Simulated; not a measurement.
Basis sets compared for methyldiphenylsulfonium (C13H13S⁺). The state is a singlet with charge 1. Geometry PBE0-D4/def2-SVP. The program on 4 threads of Intel Xeon on a shared host; times are rough, and most runs start from earlier orbitals.

```xyz
27

C    -0.3692    2.5747   -0.5802
S     0.8037    1.2929   -0.1169
C     0.0829    0.5839    1.3501
C    -1.0231   -0.2649    1.2902
C    -1.5386   -0.7612    2.4828
C    -0.9537   -0.4114    3.7020
C     0.1565    0.4301    3.7405
C     0.6914    0.9333    2.5563
C     0.6580    0.0445   -1.3738
C     1.7327   -0.8455   -1.4449
C     1.6938   -1.8673   -2.3884
C     0.6046   -1.9797   -3.2525
C    -0.4527   -1.0732   -3.1784
C    -0.4375   -0.0500   -2.2332
H    -1.3917    2.1787   -0.6062
H    -0.0587    2.9757   -1.5548
H    -0.2831    3.3521    0.1906
H    -1.4655   -0.5515    0.3335
H    -2.4009   -1.4308    2.4600
H    -1.3642   -0.8096    4.6325
H     0.6166    0.6928    4.6952
H     1.5695    1.5836    2.5749
H     2.5897   -0.7435   -0.7746
H     2.5253   -2.5719   -2.4544
H     0.5828   -2.7780   -3.9974
H    -1.2990   -1.1581   -3.8631
H    -1.2693    0.6544   -2.1896
```

```csv
level,functions,energy (Eh),HOMO (eV),LUMO (eV),wall time
PBE-D4/def2-SVP,265,-899.8689,-10.22,-5.95,11 s
PBE0-D4/def2-SVP,265,-899.9552,-11.22,-5.11,23 s
```

Task: Estimate the rows for PBE-D4/def2-TZVP (with forces), PBE0-D4/def2-TZVP.

Result: 
```csv
level,functions,energy (Eh),HOMO (eV),LUMO (eV),wall time
PBE-D4/def2-TZVP (with forces),518,-900.5436,-10.20,-6.04,30 s
PBE0-D4/def2-TZVP,518,-900.6232,-11.16,-5.17,61 s
```
